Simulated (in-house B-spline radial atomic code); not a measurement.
Successive ionisation energies of actinium; each step leads to the configuration of the next row (after the last: [Kr] 4d10 4f5/2(1)). Dirac energy differences include first-order Breit, QED and recoil terms. NIST's values go from ground level to ground level; the uncertainty of those that are theory runs from under 0.1 % in few-electron ions to several per cent in heavy many-electron ones. Computed with a B-spline radial code for spherical atoms: Dirac-Hartree-Fock, jj configuration that fills j = l - 1/2 first, finite nuclei.

A number in brackets counts the electrons of a j subshell.

```json
{"ion": "Ac25+", "configuration": "[Kr] 4d10 4f14 5s2 5p1/2(2)", "ionisation energy (eV)": "765.7", "tabulated value (eV)": "780", "tabulated kind": "tabulated theory", "computed minus tabulated (eV)": "-14.3", "highest orbital": "5p1/2", "largest mean radius (bohr)": "0.68462"}
{"ion": "Ac26+", "configuration": "[Kr] 4d10 4f14 5s2 5p1/2(1)", "ionisation energy (eV)": "800.4", "tabulated value (eV)": "820", "tabulated kind": "tabulated theory", "computed minus tabulated (eV)": "-19.6", "highest orbital": "5p1/2", "largest mean radius (bohr)": "0.67913"}
{"ion": "Ac27+", "configuration": "[Kr] 4d10 4f14 5s2", "ionisation energy (eV)": "?", "tabulated value (eV)": "?", "tabulated kind": "tabulated theory", "computed minus tabulated (eV)": "?", "highest orbital": "?", "largest mean radius (bohr)": "?"}
{"ion": "Ac28+", "configuration": "[Kr] 4d10 4f14 5s1", "ionisation energy (eV)": "?", "tabulated value (eV)": "?", "tabulated kind": "tabulated theory", "computed minus tabulated (eV)": "?", "highest orbital": "?", "largest mean radius (bohr)": "?"}
{"ion": "Ac29+", "configuration": "[Kr] 4d10 4f14", "ionisation energy (eV)": "1087.0", "tabulated value (eV)": "1030", "tabulated kind": "tabulated theory", "computed minus tabulated (eV)": "57.0", "highest orbital": "4f7/2", "largest mean radius (bohr)": "0.37211"}
{"ion": "Ac30+", "configuration": "[Kr] 4d10 4f5/2(6) 4f7/2(7)", "ionisation energy (eV)": "1145.7", "tabulated value (eV)": "1100", "tabulated kind": "tabulated theory", "computed minus tabulated (eV)": "45.7", "highest orbital": "4f7/2", "largest mean radius (bohr)": "0.3697"}
{"ion": "Ac31+", "configuration": "[Kr] 4d10 4f5/2(6) 4f7/2(6)", "ionisation energy (eV)": "1205.4", "tabulated value (eV)": "1170", "tabulated kind": "tabulated theory", "computed minus tabulated (eV)": "35.4", "highest orbital": "4f7/2", "largest mean radius (bohr)": "0.3673"}
{"ion": "Ac32+", "configuration": "[Kr] 4d10 4f5/2(6) 4f7/2(5)", "ionisation energy (eV)": "1266.3", "tabulated value (eV)": "1240", "tabulated kind": "tabulated theory", "computed minus tabulated (eV)": "26.3", "highest orbital": "4f7/2", "largest mean radius (bohr)": "0.3649"}
{"ion": "Ac33+", "configuration": "[Kr] 4d10 4f5/2(6) 4f7/2(4)", "ionisation energy (eV)": "1328.2", "tabulated value (eV)": "1310", "tabulated kind": "tabulated theory", "computed minus tabulated (eV)": "18.2", "highest orbital": "4f7/2", "largest mean radius (bohr)": "0.36252"}
{"ion": "Ac34+", "configuration": "[Kr] 4d10 4f5/2(6) 4f7/2(3)", "ionisation energy (eV)": "?", "tabulated value (eV)": "?", "tabulated kind": "tabulated theory", "computed minus tabulated (eV)": "?", "highest orbital": "?", "largest mean radius (bohr)": "?"}
{"ion": "Ac35+", "configuration": "[Kr] 4d10 4f5/2(6) 4f7/2(2)", "ionisation energy (eV)": "1455.2", "tabulated value (eV)": "1460", "tabulated kind": "tabulated theory", "computed minus tabulated (eV)": "-4.8", "highest orbital": "4f7/2", "largest mean radius (bohr)": "0.35778"}
{"ion": "Ac36+", "configuration": "[Kr] 4d10 4f5/2(6) 4f7/2(1)", "ionisation energy (eV)": "1520.3", "tabulated value (eV)": "1530", "tabulated kind": "tabulated theory", "computed minus tabulated (eV)": "-9.7", "highest orbital": "4f7/2", "largest mean radius (bohr)": "0.35544"}
{"ion": "Ac37+", "configuration": "[Kr] 4d10 4f5/2(6)", "ionisation energy (eV)": "1604.9", "tabulated value (eV)": "1610", "tabulated kind": "tabulated theory", "computed minus tabulated (eV)": "-5.1", "highest orbital": "4f5/2", "largest mean radius (bohr)": "0.3531"}
{"ion": "Ac38+", "configuration": "[Kr] 4d10 4f5/2(5)", "ionisation energy (eV)": "1672.4", "tabulated value (eV)": "1680", "tabulated kind": "tabulated theory", "computed minus tabulated (eV)": "-7.6", "highest orbital": "4f5/2", "largest mean radius (bohr)": "0.3506"}
{"ion": "Ac39+", "configuration": "[Kr] 4d10 4f5/2(4)", "ionisation energy (eV)": "1741.0", "tabulated value (eV)": "1750", "tabulated kind": "tabulated theory", "computed minus tabulated (eV)": "-9.0", "highest orbital": "4f5/2", "largest mean radius (bohr)": "0.34818"}
{"ion": "Ac40+", "configuration": "[Kr] 4d10 4f5/2(3)", "ionisation energy (eV)": "1810.6", "tabulated value (eV)": "1820", "tabulated kind": "tabulated theory", "computed minus tabulated (eV)": "-9.4", "highest orbital": "4f5/2", "largest mean radius (bohr)": "0.34632"}
{"ion": "Ac41+", "configuration": "[Kr] 4d10 4f5/2(2)", "ionisation energy (eV)": "1881.2", "tabulated value (eV)": "1900", "tabulated kind": "tabulated theory", "computed minus tabulated (eV)": "-18.8", "highest orbital": "4f5/2", "largest mean radius (bohr)": "0.34447"}
```

Problem. Fill in the row of Ac27+.

Solution. ionisation energy (eV): 889.1; tabulated value (eV): 920; computed minus tabulated (eV): -30.9; highest orbital: 5s1/2; largest mean radius (bohr): 0.65856.

Problem. Fill in the row of Ac28+.

Solution. ionisation energy (eV): 925.3; tabulated value (eV): 950; computed minus tabulated (eV): -24.7; highest orbital: 5s1/2; largest mean radius (bohr): 0.65395.

Problem. Fill in the row of Ac34+.

Solution. ionisation energy (eV): 1391.2; tabulated value (eV): 1380; computed minus tabulated (eV): 11.2; highest orbital: 4f7/2; largest mean radius (bohr): 0.36014.

Time and hardware: 18 timed runs behind this took 0.45 to 1.5 s of wall time each (median 0.91 s), on one thread (processor not recorded).
